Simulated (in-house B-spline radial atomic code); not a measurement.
Settings and results of a run for the uranium ion U⁺ (an excited or competing configuration). Method: Dirac-Hartree-Fock, average of configuration, Fermi nucleus of rms radius 5.8571 fm. Calculated with a B-spline radial code for spherical atoms.

Command:
```bash
python run_scf.py task.json out
```
Settings (nuclear radius in fm, mass in u):
```
Z                92
configuration    [Rn] 5f4 7s1
hamiltonian      dirac
method           hf
spin_polarised   False
nucleus          fermi
rms_radius       5.8571
atomic_mass      238.05079
speed_of_light   137.035999084
```

Output (hartree, bohr):
```
 radial grid: 80 intervals, B-splines of order 8, outer radius 60 bohr

 iter        energy (Eh)    residual
    1      -28044.656639    1.75e+00
    2      -28049.548465    3.05e-01
    3      -28051.704646    7.37e-02
    4      -28051.917879    2.18e-02
    5      -28051.940946    1.07e-02
    6      -28051.945221    3.83e-03
    7      -28051.945599    1.04e-03
    8      -28051.945669    4.61e-04
    9      -28051.945675    5.84e-05
   10      -28051.945675    7.50e-06
   11      -28051.945675    3.27e-07

 total energy                    -28051.94567
 kinetic                           34280.6463
 electron-nucleus                 -72329.7628
 electron-electron                  9997.1709

 first-order corrections (not in the total)
   Gaunt                            42.0168
   retardation                      -4.4301
   frequency dependence             -1.0038
   self-energy                      33.8760
   Uehling                          -8.4394
   Wichmann-Kroll                    0.4496
   recoil                            0.0368

 orbital      occ     eigenvalue          <r>       <r^2>       <1/r>     <1/r^2>       r_max    small
 1s1/2      2.000     -4279.1612    0.0136583 0.000262032     122.409     40891.7    0.008132  1.27e-01
 2s1/2      2.000      -806.1962    0.0565286  0.00385769     30.9592     6492.43     0.04855  3.00e-02
 2p1/2      2.000      -776.4369     0.045833  0.00266431       30.88     2076.47      0.0347  3.01e-02
 2p3/2      4.000      -635.6308    0.0560206  0.00382623     22.7761     712.544     0.04359  2.55e-02
 3s1/2      2.000      -206.6529     0.147046   0.0249107     11.2781     1533.74      0.1369  1.03e-02
 3p1/2      2.000      -193.1496     0.138282   0.0224244     11.1749     508.204      0.1269  1.03e-02
 3p3/2      4.000      -160.3715     0.156543   0.0285134     9.04181     177.641      0.1444  8.92e-03
 3d3/2      4.000      -139.0691     0.135208   0.0214621     8.92462     100.393      0.1113  8.77e-03
 3d5/2      6.000      -132.4688      0.14061   0.0230843     8.49283     88.8427       0.116  8.43e-03
 4s1/2      2.000       -54.3704     0.319844    0.115564     4.81977     414.522       0.305  3.72e-03
 4p1/2      2.000       -48.2425     0.318413    0.115451     4.70887      136.16      0.3012  3.62e-03
 4p3/2      4.000       -39.5900     0.353447    0.141934     4.00022     48.8032      0.3346  3.14e-03
 4d3/2      4.000       -29.7827     0.350574    0.141621     3.81346     26.4485      0.3229  2.92e-03
 4d5/2      6.000       -28.1795     0.361287    0.150168     3.66279     23.4478      0.3327  2.79e-03
 5s1/2      2.000       -12.6432     0.672421    0.504991      2.1091     102.295      0.6365  1.15e-03
 5p1/2      2.000       -10.1786     0.700242    0.550226     1.99923     32.1099      0.6553  1.06e-03
 5p3/2      4.000        -8.1468     0.775678    0.674864     1.74285     11.7121       0.724  9.02e-04
 4f5/2      6.000       -15.2550     0.351393    0.144481     3.38307     13.8796      0.2841  2.43e-03
 4f7/2      8.000       -14.8426       0.3567    0.148723     3.32657     13.3723      0.2884  2.38e-03
 5d3/2      4.000        -4.4177     0.872958    0.866109     1.51767     5.52371      0.7841  7.11e-04
 5d5/2      6.000        -4.1089     0.901193    0.922839     1.46053     4.87996       0.808  6.71e-04
 6s1/2      2.000        -2.2356      1.51459      2.5668    0.873495     19.7779       1.375  2.67e-04
 6p1/2      2.000        -1.4556      1.68449     3.19331    0.778747     5.52897       1.498  2.17e-04
 6p3/2      4.000        -1.1101      1.92388     4.17182    0.667179     1.90982       1.691  1.65e-04
 5f5/2      1.714        -0.4286      1.51165     2.87876    0.895005     1.42463       1.067  2.76e-04
 5f7/2      2.286        -0.4035      1.56547     3.10819    0.867604     1.33543       1.088  2.61e-04
 7s1/2      1.000        -0.3836      4.12432     19.0075    0.300619     2.11386       3.636  3.31e-05
```

Cost of the run: 1.9 s on 1 thread of Arm Neoverse V2 (shared host).

For the Dirac Hamiltonian the kinetic term is c α·p + (β - 1)c².
